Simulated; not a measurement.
Problem. Ra3+, 85 electrons, occupied as [Xe] 4f14 5d9.5 6s2 6p5 7s0.5 (fractional occupations, a model configuration). Calculated with a radial shooting solver on a logarithmic mesh with Libxc functionals: Dirac Kohn-Sham, LDA (Slater exchange, VWN5 correlation), spin-unpolarised, spherical densities, finite nucleus; open shells fill j = l - 1/2 first; Fermi nuclear charge, rms radius 5.7211 fm. Some entries of the table are withheld. Estimate them.

orbital  occ.  eigenvalue (hartree)  <r^2> (bohr^2)
1s1/2       2             -3816.529       0.0002968
2s1/2       2             -701.7299        0.004404
2p1/2       2             -676.4251        0.003058
2p3/2       4             -563.5404        0.004228
3s1/2       2             -174.8737             (1)
3p1/2       2                   (2)         0.02567
3p3/2       4                   (3)         0.03187
3d3/2       4             -118.5430         0.02405
3d5/2       6             -113.2100         0.02572
4s1/2       2             -43.70500          0.1337
4p1/2       2             -38.51512             (4)
4p3/2       4             -31.96403             (5)
4d3/2       4             -23.53611          0.1648
4d5/2       6             -22.31847          0.1743
4f5/2       6             -11.27357          0.1747
4f7/2       8             -10.97065          0.1797
5s1/2       2              -9.96594          0.5977
5p1/2       2              -8.02267          0.6589
5p3/2       4              -6.56606          0.8050
5d3/2       4              -3.72641           1.072
5d5/2     5.5              -3.51712           1.139
6s1/2       2              -2.25421           2.946
6p1/2       2              -1.70663             (6)
6p3/2       3              -1.46141             (7)
7s1/2     0.5              -0.77289           13.60

Solution. 
(1) 3s1/2 <r^2> (bohr^2): 0.02848
(2) 3p1/2 eigenvalue (hartree): -163.2373
(3) 3p3/2 eigenvalue (hartree): -137.5465
(4) 4p1/2 <r^2> (bohr^2): 0.1341
(5) 4p3/2 <r^2> (bohr^2): 0.1631
(6) 6p1/2 <r^2> (bohr^2): 3.683
(7) 6p3/2 <r^2> (bohr^2): 4.551

Timing: the calculation behind this took 0.22 s of wall time on one thread (processor not recorded).
